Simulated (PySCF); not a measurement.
C2H6O6Si2. Atoms are numbered in the order given.

```xyz
16

Si    -2.4517     0.0004     0.0002
O     -3.0060     1.3396    -0.7736
O     -3.0063     0.0008     1.5467
O     -3.0089    -1.3385    -0.7721
C     -0.6126    -0.0002    -0.0003
C      0.6126     0.0002    -0.0003
Si     2.4517    -0.0004     0.0002
O      3.0089     1.3385    -0.7721
O      3.0060    -1.3396    -0.7736
O      3.0063    -0.0008     1.5467
H     -2.7179     2.1917    -0.4346
H     -2.7295    -0.7261     2.1115
H     -2.7369    -1.4622    -1.6857
H      2.7369     1.4622    -1.6857
H      2.7179    -2.1917    -0.4346
H      2.7295     0.7261     2.1115
```

The structure is a stationary point at PBE0-D3(BJ)/def2-SVP. This is a generated structure with no PubChem entry under its InChIKey; it may be hypothetical. The values are those of a single conformer.

These are PySCF with HF/def2-SVP values and carry that method's errors.

ESP charges are fitted to the potential on shells at 1.4 to 2.0 van der Waals radii. Atomic charges (e):

| atom | meta-Löwdin | Löwdin | Mulliken | IAO | ESP fit |
|---|---|---|---|---|---|
| Si1 | ? | 0.72 | 1.36 | 1.76 | 1.61 |
| O2 | ? | -0.26 | -0.54 | -0.83 | -0.85 |
| O3 | ? | -0.26 | -0.54 | -0.83 | -0.85 |
| O4 | ? | -0.26 | -0.54 | -0.83 | -0.85 |
| C5 | ? | -0.23 | -0.40 | -0.39 | -0.46 |
| C6 | ? | -0.23 | -0.40 | -0.39 | -0.46 |
| Si7 | ? | 0.72 | 1.36 | 1.76 | 1.61 |
| O8 | ? | -0.26 | -0.54 | -0.83 | -0.85 |
| O9 | ? | -0.26 | -0.54 | -0.83 | -0.85 |
| O10 | ? | -0.26 | -0.54 | -0.83 | -0.85 |
| H11 | ? | 0.10 | 0.22 | 0.37 | 0.47 |
| H12 | ? | 0.10 | 0.22 | 0.37 | 0.47 |
| H13 | ? | 0.10 | 0.22 | 0.37 | 0.47 |
| H14 | ? | 0.10 | 0.22 | 0.37 | 0.47 |
| H15 | ? | 0.10 | 0.22 | 0.37 | 0.47 |
| H16 | ? | 0.10 | 0.22 | 0.37 | 0.47 |

Fill in the missing entries. (The exact figures need the calculation; the answer reports its results.)


- Si1, meta-Löwdin: 1.58
- O2, meta-Löwdin: -0.76
- O3, meta-Löwdin: -0.76
- O4, meta-Löwdin: -0.76
- C5, meta-Löwdin: -0.33
- C6, meta-Löwdin: -0.33
- Si7, meta-Löwdin: 1.58
- O8, meta-Löwdin: -0.76
- O9, meta-Löwdin: -0.76
- O10, meta-Löwdin: -0.76
- H11, meta-Löwdin: 0.34
- H12, meta-Löwdin: 0.34
- H13, meta-Löwdin: 0.34
- H14, meta-Löwdin: 0.34
- H15, meta-Löwdin: 0.34
- H16, meta-Löwdin: 0.34

Give the Mayer and Wiberg (Löwdin basis) orders of the bonds. (An estimate is asked for; the answer gives what the named calculation found.)


```json
[
 {"bond": "Si1–O2", "Mayer": "1.05", "Wiberg": "1.24"},
 {"bond": "Si1–O3", "Mayer": "1.05", "Wiberg": "1.24"},
 {"bond": "Si1–O4", "Mayer": "1.05", "Wiberg": "1.24"},
 {"bond": "Si1–C5", "Mayer": "0.77", "Wiberg": "0.95"},
 {"bond": "C5–C6", "Mayer": "3.11", "Wiberg": "2.97"},
 {"bond": "C6–Si7", "Mayer": "0.77", "Wiberg": "0.95"},
 {"bond": "Si7–O8", "Mayer": "1.05", "Wiberg": "1.24"},
 {"bond": "Si7–O9", "Mayer": "1.05", "Wiberg": "1.24"},
 {"bond": "Si7–O10", "Mayer": "1.05", "Wiberg": "1.24"},
 {"bond": "O2–H11", "Mayer": "0.95", "Wiberg": "1.13"},
 {"bond": "O3–H12", "Mayer": "0.95", "Wiberg": "1.13"},
 {"bond": "O4–H13", "Mayer": "0.95", "Wiberg": "1.13"},
 {"bond": "O8–H14", "Mayer": "0.95", "Wiberg": "1.13"},
 {"bond": "O9–H15", "Mayer": "0.95", "Wiberg": "1.13"},
 {"bond": "O10–H16", "Mayer": "0.95", "Wiberg": "1.13"}
]
```
